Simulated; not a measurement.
Reactions of F2H5NSi2 (`N[Si](F)(F)[SiH3]`).

Gas-phase electronic energies from the program, PBE0-D4/def2-TZVP geometries. CCSD(T)/CBS adds triple-zeta CCSD(T) − MP2 to the extrapolated MP2 energy (def2 sets, frozen cores). This one scheme is used for every species, atoms too. Functionals use def2-TZVPP. No spin–orbit coupling; open shells (•) take unrestricted orbitals. Spin–orbit coupling would lower the free atoms: a little for F, Si. Elements past krypton have def2 core potentials. Bonds to In are less sure, by a few kJ/mol each and by 10 to 20 or more in all where they break to atoms, as the def2 sets lack core-valence functions. One conformer a species, not always the lowest.

```csv
reaction,r2SCAN-D4 (kJ/mol),ωB97X-V (kJ/mol),CCSD(T)/CBS(def2) (kJ/mol)
`N[Si](F)(F)[SiH3]` + H–F → `F[Si](F)(F)[SiH3]` + NH₃,-88,-86,-83
`N[Si](F)(F)[SiH3]` + H₂O → `O[Si](F)(F)[SiH3]` + NH₃,-49,-48,-46
`N[Si](F)(F)[SiH3]` + `[OH][In]([Cl])[Cl]` → `[SiH3][O][In]([Cl])[Cl]` + `N[SiH](F)F`,-100,-104,-112
`N[Si](F)(F)[SiH3]` → F• + `N[Si](F)[SiH3]`•,655,669,681
`N[Si](F)(F)[SiH3]` → 2 F• + 5 H• + N• + 2 Si•,3563,3595,3588
`N[Si](F)(F)[SiH3]` + H–F → `N[Si](F)(F)F` + SiH₄,-169,-166,-166
`N[Si](F)(F)[SiH3]` + `Cl[SiH]1C=C1` → `[SiH3][Si]1(Cl)C=C1` + `N[SiH](F)F`,-19,-16,-21
`N[Si](F)(F)[SiH3]` + `N[SiH2]S` → `N[SiH2]S[Si](N)(F)F` + SiH₄,-92,-89,-91
`N[Si](F)(F)[SiH3]` + `CN[SiH2]N` → `CN[SiH](N)[SiH3]` + `N[SiH](F)F`,-4,-2,-5
`N[Si](F)(F)[SiH3]` → `F[Si]F` + `N[SiH3]`,187,175,167
```

Largest T1 diagnostic: 0.016, for `N[Si](F)[SiH3]`•.

Wall-clock times of runs on species here (2 to 15 atoms): PBE0-D4/def2-TZVPP single point (20 runs), 0.15 to 7 s each on 2 to 4 threads, plus one NVIDIA H100 GPU for 2 of the runs; PBE0-D4/def2-TZVP vibrational analysis (17 runs), 0.8 s to 2.8 min each on 2 to 4 threads, plus one NVIDIA H100 GPU for one of the runs. They ran on various AMD EPYC, Arm Neoverse and Intel Xeon processors (where recorded). Some hosts and some GPUs were shared, so the times are rough. The program was a development build.
